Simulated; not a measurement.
Species: Db74+. Configuration: [Ar] 3d10 4s2 4p1.

Calculated with a radial shooting solver on a logarithmic mesh with Libxc functionals: scalar-relativistic Kohn-Sham, PBE, spin-unpolarised, spherical densities, finite nucleus; Fermi nuclear charge, rms radius 5.96 fm (estimated from 0.836 A^(1/3) + 0.57 fm).

Energy parts (eV):
part                       energy
total                  -929263.83
kinetic                1203442.15
electron-nucleus      -2251273.23
Hartree                 129318.64
exchange-correlation    -10751.39

Orbitals (lengths in bohr, moments of r in powers of bohr; r(max) is where P^2 peaks):
orbital  occ.  eigenvalue (eV)      <r>      <r^2>    r(max)
1s          2        -166833.6  0.01105  0.0001756  0.006214
2s          2        -37019.90  0.04626   0.002565   0.03876
2p          6        -30125.10  0.04508   0.002499   0.03470
3s          2        -13251.10   0.1183    0.01605    0.1102
3p          6        -11359.45   0.1248    0.01807    0.1160
3d         10        -10111.08   0.1138    0.01502   0.09509
4s          2        -6554.242   0.2336    0.06150    0.2319
4p          1        -5845.093   0.2488    0.07022    0.2486

The highest occupied level is 4p at -5845.1 eV. The density falls to 0.001 e/bohr^3 at r = 0.62 bohr.

Run time: the calculation behind this took 0.11 s on one thread (processor not recorded).
